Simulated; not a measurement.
Cost and result up the ladder for Ge(CF3)2Cl2 (GeC₂Cl₂F₆) (11 atoms). The state is a singlet with charge 0. Geometry: r2SCAN-D4/def2-SVP.

```xyz
11

Ge   -0.6574    0.0093    0.3535
C    -0.0455    1.4232   -0.9198
F    -0.9792    2.3637   -1.0921
F     0.2322    0.8780   -2.1137
F     1.0681    2.0113   -0.4592
C     0.7103   -1.4330    0.5619
F     1.8765   -0.9054    0.9636
F     0.9133   -2.0531   -0.6093
F     0.3275   -2.3443    1.4610
Cl   -2.4538   -0.8600   -0.4059
Cl   -0.9918    0.9103    2.2601
```

The program on 4 threads of Arm Neoverse V2 on a shared host. Times are rough, and most runs start from the orbitals of an earlier one. ωB97M-V/def2-TZVP serves as the yardstick here, not as an exact answer. Differences are given only for rows in sets of like size (and for xTB, whose basis is part of the method), since another set adds its own error. Binding counts from free atoms at the same level (Ge triplet, C triplet, F doublet, Cl doublet; other spins of the atoms weren't run), without zero-point energy or a counterpoise term.

Correlated methods freeze 27 core orbitals; core or outer-core shells of Ge are correlated, in sets that lack core-valence functions. The rows differ in basis, and correlated rows in double-zeta sets carry the largest basis error.

Correlated methods converge slowly with the basis, most of all in double-zeta sets.

```csv
level,functions,wall time
PBE-D4/def2-SVP,180,2.9 s
MP2/def2-SVP,180,4.4 s
PBE0-D4/def2-SVP,180,4.8 s
PBE-D4/def2-TZVP (with forces),370,8 s
r2SCAN-D4/def2-TZVP,370,15 s
PBE0-D4/def2-TZVP,370,17 s
r2SCAN0-D4/def2-TZVP,370,24 s
ωB97M-V/def2-TZVP,370,35 s
```

(1) Estimate what each level gives for the binding energy per atom (eV).

## Answers

(1) 
```tsv
level	binding energy per atom (eV)	difference from ωB97M-V/def2-TZVP (eV)
PBE-D4/def2-SVP	4.23	–
MP2/def2-SVP	3.83	–
PBE0-D4/def2-SVP	4.00	–
PBE-D4/def2-TZVP (with forces)	4.10	0.21
r2SCAN-D4/def2-TZVP	3.93	0.04
PBE0-D4/def2-TZVP	3.91	0.02
r2SCAN0-D4/def2-TZVP	3.77	-0.12
ωB97M-V/def2-TZVP	3.89	0.00
```
